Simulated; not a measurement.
Reaction (formal exchange of groups at a B–O bond): `FBO[SiH2][SiH3]` + `C=CCCO` → `OCCBF` + `C=CO[SiH2][SiH3]`

Computed with an electronic-structure code on PBE0-D4/def2-TZVP structures; ΔE is electronic, products minus reactants. CBS: MP2 limit from def2 TZ/QZ plus the TZ coupled-cluster correction, frozen cores. Functionals use def2-TZVPP. B3LYP here is the variant with VWN-RPA as its local correlation; programs differ in this. Each species was taken in one conformer, which may not be the lowest.

| level | ΔE (kcal/mol) | difference from CCSD(T)/CBS |
| --- | --- | --- |
| PBE-D4 | 39.1 | -4.0 |
| r2SCAN-D4 | 41.0 | -2.1 |
| PBE0-D4 | 40.5 | -2.6 |
| B3LYP-D4 | 41.0 | -2.1 |
| ωB97X-V | 40.9 | -2.2 |
| ωB97M-V | 41.7 | -1.4 |
| B2PLYP | 41.6 | -1.5 |
| PBE | 38.5 | -4.6 |
| r2SCAN | 40.9 | -2.2 |
| PBE0 | 40.1 | -3.0 |
| B3LYP | 40.1 | -3.0 |
| HF/def2-TZVPP | 42.7 | -0.4 |
| MP2/def2-TZVPP | 43.9 | 0.8 |
| SCS-MP2/def2-TZVPP | 43.3 | 0.2 |
| CCSD/def2-TZVPP | 42.9 | -0.2 |
| CCSD(T)/def2-TZVPP | 42.8 | -0.3 |
| HF/def2-QZVPP | 42.8 | -0.3 |
| MP2/def2-QZVPP | 44.1 | 1.0 |
| SCS-MP2/def2-QZVPP | 43.5 | 0.4 |
| HF/CBS(def2) | 42.8 | -0.3 |
| MP2/CBS(def2) | 44.2 | 1.1 |
| CCSD/CBS(def2) | 43.1 | 0.0 |
| CCSD(T)/CBS | 43.1 | 0 |

Largest T1 diagnostic among the species: 0.013.

The D4 term adds +0.9 kcal/mol with B3LYP and +0.4 kcal/mol with PBE0; it sums over pairs of atoms, weighted by their polarisabilities, and B3LYP, whose exchange is more repulsive, gets the larger term. From PBE to PBE0 (25 % exact exchange), in def2-TZVPP and without D4, ΔE moves by +1.6 kcal/mol.

CCSD(T)/CBS has its own doubt, a few kJ/mol and more with outer-core shells, so smaller differences from it don't rank the levels.

Wall-clock times of runs on species here (11 to 13 atoms): PBE-D4/def2-TZVPP single point (4 runs), 1.9 to 3.3 s each; r2SCAN-D4/def2-TZVPP single point (4 runs), 3 to 6 s each; wB97X-V/def2-TZVPP single point (4 runs), 5.5 to 10 s each; B97M-V/def2-TZVPP single point, 13 s; PBE0-D4/def2-TZVP relaxation (4 runs), 25 to 73 s each; PBE0-D4/def2-TZVP vibrational analysis, 3.8 min. They ran on 4 threads of Arm Neoverse V1 or Intel Xeon Platinum 8259CL. The hosts were shared, so the times are rough. The program was a development build.
